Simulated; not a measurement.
C$_{3}$H$_{7}$NSi (`C/C=C1\N[SiH2]1`). The species carries charge 0 and has multiplicity 1.

```xyz
12

C    -0.509   -0.800   -1.759
C    -0.577    0.366   -0.829
C    -0.098    0.365    0.408
N     0.570   -0.571    1.234
Si    0.492    0.978    1.995
H     0.144   -0.598   -2.616
H    -0.132   -1.692   -1.255
H    -1.496   -1.041   -2.165
H    -1.052    1.275   -1.183
H     1.280   -1.205    0.897
H    -0.313    1.074    3.232
H     1.689    1.849    2.041
```

(1) List the harmonic frequencies (cm⁻¹, unscaled) at PBE0-D4/def2-TZVP. (Best estimate.)

(2) Is this a minimum?

(3) Give the ideal-gas thermochemistry at 298.15 K and 1 bar (rigid rotor, harmonic oscillator; point group C1, symmetry number 1).

Results:

(1) The program gave: 114, 156, 193, 363, 427, 457, 598, 635, 688, 735, 782, 796, 948, 982, 1040, 1046, 1113, 1158, 1337, 1401, 1473, 1484, 1777, 2244, 2260, 3030, 3083, 3120, 3186, 3597.

(2) Yes, all 30 modes are real.

(3) Zero-point energy 240.6 kJ/mol; H(298) − E = 260.2 kJ/mol; entropy 328.5 J/(mol·K), of which translation 164.3, rotation 109.2, vibration 55.1; G(298) − E = 162.3 kJ/mol.

Wall-clock times of runs on this molecule (12 atoms): PBE0-D4/def2-TZVP relaxation, 30 s; PBE0-D4/def2-TZVP vibrational analysis, 2.2 min. They ran on 4 threads of Arm Neoverse V2. The hosts were shared, so the times are rough. The program was a development build.
